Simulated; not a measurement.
Sn2+, 48 electrons, occupied as [Kr] 4d10 5s2. All-electron calculation, scalar-relativistic Kohn-Sham, PBE, spin-unpolarised, spherical densities, finite nucleus; Fermi nuclear charge, rms radius 4.6519 fm. Program: a radial shooting solver on a logarithmic mesh with Libxc functionals.

Local quantities along the radius. ELF = 1/(1 + alpha^2) is the electron localisation function; alpha = (tau - tau_W)/tau_unif compares the Pauli kinetic energy density with that of the uniform gas. tau is taken from the large components.

r (bohr),ELF,alpha
0.001825,0.999,0.02363
0.002474,0.999,0.02512
0.003352,0.999,0.02789
0.004507,0.999,0.03252
0.006108,0.998,0.04071
0.008279,0.997,0.05560
0.01113,0.993,0.08380
0.01508,0.979,0.1465
0.02044,0.918,0.2997
0.02771,0.682,0.6827
0.03725,0.368,1.311
0.05048,0.355,1.347
0.06842,0.624,0.7763
0.09199,0.757,0.5667
0.1247,0.571,0.8666
0.169,0.313,1.480
0.2272,0.569,0.8699
0.3079,0.768,0.5488
0.4172,0.483,1.035
0.561,0.209,1.946
0.7603,0.708,0.6426
1.03,0.718,0.6266
1.385,0.444,1.118
1.877,0.275,1.623
2.544,0.407,1.206
3.421,0.597,0.8216
4.636,0.599,0.8182
6.283,0.285,1.583

On this mesh the ELF has minima near r = 0.043, 0.17, 0.56, 1.9 bohr, which separate the shells, and maxima near 0.092 (0.76), 0.31 (0.77), 0.89 (0.76), 4.0 (0.63).

The run behind this took 0.16 s (wall time) on one thread of Arm Neoverse N1. The host was shared with other jobs, which can slow a run.
